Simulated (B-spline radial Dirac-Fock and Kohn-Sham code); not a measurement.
**How the binding energies of Np add up**

System: the free neptunium atom, [Rn] 5f4 6d1 7s2; nuclear rms radius 5.7436 fm (A = 237).

Input file task.json (cfg lists n, l and occupation; rrms is the nuclear radius in fm):

```json
{"items": [{
  "Z": 93,
  "q": 0,
  "cfg": [[1, 0, 2], [2, 0, 2], [2, 1, 6], [3, 0, 2], [3, 1, 6], [3, 2, 10], [4, 0, 2], [4, 1, 6], [4, 2, 10], [4, 3, 14], [5, 0, 2], [5, 1, 6], [5, 2, 10], [5, 3, 4], [6, 0, 2], [6, 1, 6], [6, 2, 1], [7, 0, 2]],
  "A": 237,
  "rrms": 5.7436,
  "do": ["binding"],
  "screen": [6, 2]
}]}
```

Run with: `python xray_run.py task.json out`

Method: Dirac-Fock ΔSCF + Breit + QED. Computed with an atomic code on a B-spline grid. No correlation. Energies are counted from the vacuum level.

All terms are in eV, carry their sign (relaxation lowers the binding energy) and add up to the binding energy; ⟨r⟩ is the mean radius of the orbital in the initial state.

```tsv
subshell	−ε (Koopmans)	relaxation	Breit	QED	binding energy	⟨r⟩ (bohr)
K (1s)	119541.8	-107.51	-498.36	-266.09	118669.8	0.013
L1 (2s)	22610.4	-65.19	-62.11	-44.30	22438.7	0.056
L2 (2p1/2)	21784.0	-71.10	-102.81	-3.66	21606.5	0.045
L3 (2p3/2)	17740.5	-64.82	-54.44	-5.81	17615.4	0.055
M1 (3s)	5814.7	-37.86	-12.29	-10.42	5754.1	0.145
M2 (3p1/2)	5439.6	-39.49	-20.77	-1.16	5378.2	0.136
M3 (3p3/2)	4495.8	-36.02	-10.22	-1.55	4448.0	0.154
M4 (3d3/2)	3906.2	-39.78	-9.04	0.74	3858.1	0.133
M5 (3d5/2)	3717.2	-38.64	-5.94	0.27	3672.9	0.139
N1 (4s)	1538.5	-18.67	-2.79	-2.76	1514.2	0.314
N2 (4p1/2)	1367.7	-18.85	-4.86	-0.24	1343.7	0.313
N3 (4p3/2)	1117.2	-17.02	-2.02	-0.35	1097.8	0.348
N4 (4d3/2)	844.6	-17.32	-1.48	0.23	826.0	0.345
N5 (4d5/2)	798.3	-16.78	-0.73	0.11	780.9	0.355
N6 (4f5/2)	438.9	-17.64	0.02	0.21	421.5	0.344
N7 (4f7/2)	426.9	-17.35	0.35	0.16	410.1	0.349
O1 (5s)	359.1	-8.58	-0.59	-0.67	349.3	0.658
O2 (5p1/2)	289.9	-8.29	-1.02	-0.02	280.5	0.684
O3 (5p3/2)	230.1	-7.36	-0.33	-0.05	222.4	0.759
O4 (5d3/2)	125.2	-6.54	-0.15	0.07	118.6	0.849
O5 (5d5/2)	116.1	-6.26	-0.01	0.05	109.9	0.877
O6,7 (5f)	10.32	-3.53	0.11	0.04	6.93	1.386
P1 (6s)	60.49	-2.78	-0.10	-0.13	?	1.461
P2 (6p1/2)	38.06	-2.50	-0.16	0.01	35.42	1.622
P3 (6p3/2)	27.52	-1.96	-0.03	0.00	25.53	1.859
P4,5 (6d)	5.08	-0.61	0.01	0.01	4.50	3.250
Q1 (7s)	5.60	-0.26	-0.01	-0.01	5.33	4.272
```

Q: Which binding energy belongs in the row of P1 (6s)?

A: 57.48 eV, the sum of the terms in that row (to rounding).

For the deepest level, K (1s), the Breit terms make up -0.420 % of the binding energy, QED -0.224 % and orbital relaxation -0.091 %.

Spin-orbit splittings: 2p 3991.0 eV, 3p 930.2 eV, 3d 185.2 eV, 4p 246.0 eV, 4d 45.08 eV, 4f 11.43 eV, 5p 58.16 eV, 5d 8.73 eV.

Going to the tabulated ground configuration of the next ion removes an electron from Q1 (7s), computed at 5.33 eV. NIST lists 6.26554 eV as the ionisation energy of this species (measured), +0.94 eV from the computed value. Where a p, d or f shell is open in either ion the computed value averages over both j values and all terms, while the table refers to the lowest levels; that difference holds spin-orbit splitting (largest in heavy or highly charged ions), term energies where several electrons share open shells, and correlation, and it can reach 10 % or more.
